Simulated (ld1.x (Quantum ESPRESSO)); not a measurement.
Building the PAW potential for neptunium (Np) (BP86, fully relativistic).

ld1.x (Quantum ESPRESSO) 7.5 input, shortened:

```
&input
   title='Np', zed=93., rel=2, dft='BP', iswitch=3,
   config='[Rn] 5f4 6d1 7s1.5 7p0', rel_dist='average'
 /
 &inputp
   pseudotype=3, lpaw=.true., tm=.true., lloc=-1, rcloc=2.40,
   nlcc=.true., new_core_ps=.true., rcore=1.60,
   which_augfun='PSQ', rmatch_augfun_nc=.true.
 /
8
6S  1  0   2.00   0.00  2.00  2.55  0.0
7S  2  0   1.50   0.00  2.00  2.55  0.0
6P  2  1   6.00   0.00  3.15  3.55  0.0
7P  3  1   0.00   0.00  3.15  3.55  0.0
6D  3  2   1.00   0.00  3.35  3.95  0.0
6D  3  2   0.00   1.05  3.35  3.95  0.0
5F  4  3   4.00   0.00  1.55  1.95  0.0
5F  4  3   0.00  -0.05  1.55  1.95  0.0
 &test
   configts(1)='5f4 6s2 6p6 6d1 7s1.5 7p0'
 /
```

Open shells are filled in proportion to 2j + 1 (rel_dist='average').

All-electron outer shells of the reference configuration (BP86, scalar-relativistic, ld1.x):

```tsv
shell	level (eV)	outermost node (bohr)	outermost maximum (bohr)
5p	-220.45	0.40	0.69
5d	-107.71	0.42	0.78
6s	-53.04	0.76	1.32
6p	-27.06	0.87	1.58
5f	-7.33	0.43	1.02
7s	-6.97	1.71	3.34
6d	-5.12	1.05	2.35
7p	-3.27	2.16	4.56
```

**Question.** Is a potential produced?

**Answer.** No. ld1.x (Quantum ESPRESSO) 7.5 stopped with "new_paw_hamiltonian: negative rho": the spherical valence density built from the smooth waves and the augmentation charge turned negative at some radius.

Cost: the calculation behind this lasted 0.31 s of wall time on one thread (processor not recorded).
